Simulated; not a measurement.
Program: an electronic-structure code. Geometries: PBE0-D4/def2-TZVP. ΔE: electronic, gas phase. CCSD(T)/CBS adds triple-zeta CCSD(T) − MP2 to the extrapolated MP2 energy (def2 sets, frozen cores). This one scheme is used for every species. Functionals use def2-TZVPP. HSE06 is defined as in plane-wave codes. Each species was taken in one conformer, which may not be the lowest.

Consider the hydrogenolysis of a C–C bond: `CC(C)[O][AlH2]` + H₂ → `CC[O][AlH2]` + CH₄.

| level | ΔE (kcal/mol) | difference from CCSD(T)/CBS |
| --- | --- | --- |
| B97M-V | -14.6 | -1.7 |
| r2SCANh-D4 | -13.4 | -0.5 |
| r2SCAN0-D4 | -13.6 | -0.7 |
| HSE06-D4 | -13.7 | -0.8 |
| B2PLYP | -15.3 | -2.4 |
| r2SCAN | -13.7 | -0.8 |
| HSE06 | -15.1 | -2.2 |
| SCS-MP2/def2-TZVPP | -13.6 | -0.7 |
| CCSD(T)/def2-TZVPP | -13.3 | -0.4 |
| MP2/def2-QZVPP | -12.2 | 0.7 |
| CCSD(T)/CBS | -12.9 | 0 |

**Question.** What do rigid-rotor, harmonic-oscillator terms from PBE0-D4/def2-TZVP frequencies (298.15 K, 1 bar) make of the CCSD(T)/CBS value? (An estimate is asked.)

**Answer.** The calculation gave: ΔZPE = +4.2 kcal/mol, ΔH = -9.1 kcal/mol, ΔS = 26 J/(mol·K), ΔG = -10.9 kcal/mol. Modes under 50 cm⁻¹ make the entropy rough.

Largest T1 diagnostic among the species: 0.012.

The D4 term adds +2.7 kcal/mol with B3LYP and +1.5 kcal/mol with PBE0; it sums over pairs of atoms, weighted by their polarisabilities, and B3LYP, whose exchange is more repulsive, gets the larger term. Leaving LDA and LC-ωPBE aside and taking each functional with its dispersion term where it has one, the values, not all of them listed here, spread over 3.5 kcal/mol, from B2PLYP to revPBE-D4. LDA lies +3.7 kcal/mol from PBE without D4.

B3LYP here is the variant with VWN-RPA as its local correlation; programs differ in this.

CCSD(T)/CBS has its own doubt, a few kJ/mol and more with outer-core shells, so smaller differences from it don't rank the levels.

Wall-clock times of runs on species here (2 to 14 atoms): revPBE-D4/def2-TZVPP single point (4 runs), 0.1 to 2.9 s each on 2 to 4 threads; PBE0-D4/def2-TZVPP single point (4 runs), 0.05 to 3.9 s each on 2 to 4 threads; r2SCAN0-D4/def2-TZVPP single point (4 runs), 0.15 to 7 s each on 2 to 4 threads; HSE06-D4/def2-TZVPP single point, 4.9 s on 2 threads; MP2/def2-QZVPP single point (2 runs), 35 to 36 s each on 2 to 4 threads; PBE0-D4/def2-TZVP vibrational analysis (4 runs), 0.15 s to 4.1 min each on 2 to 4 threads. The processor was Arm Neoverse V1 (where recorded). Some hosts were shared, and the program was a development build.
